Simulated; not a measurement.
Results of a calculation; reference values are marked as such.
Species: Xe3.25+. Configuration: [Kr] 4d10 5s2 5p(up 2.25, down 0.5) (fractional occupations, a model configuration). Code: a radial shooting solver on a logarithmic mesh with Libxc functionals. Model: scalar-relativistic Kohn-Sham, LDA (Slater exchange, Perdew-Wang correlation), spin-polarised, spherical densities, finite nucleus; Fermi nuclear charge, rms radius 4.7859 fm.

X-ray form factor f0, the Fourier transform of the density (f0(0) = 50.75):

sin(theta)/lambda (1/angstrom)  f0 (electrons)
0.05                                    50.122
0.1                                     48.382
0.15                                    45.889
0.2                                     43.053
0.25                                    40.194
0.3                                     37.490
0.4                                     32.730
0.5                                     28.746
0.6                                     25.429
0.8                                     20.613
1                                       17.578
1.25                                    14.852
1.5                                     12.453
2                                        8.532

Time and hardware: the run behind this took 0.22 s of wall time on one thread (processor not recorded).
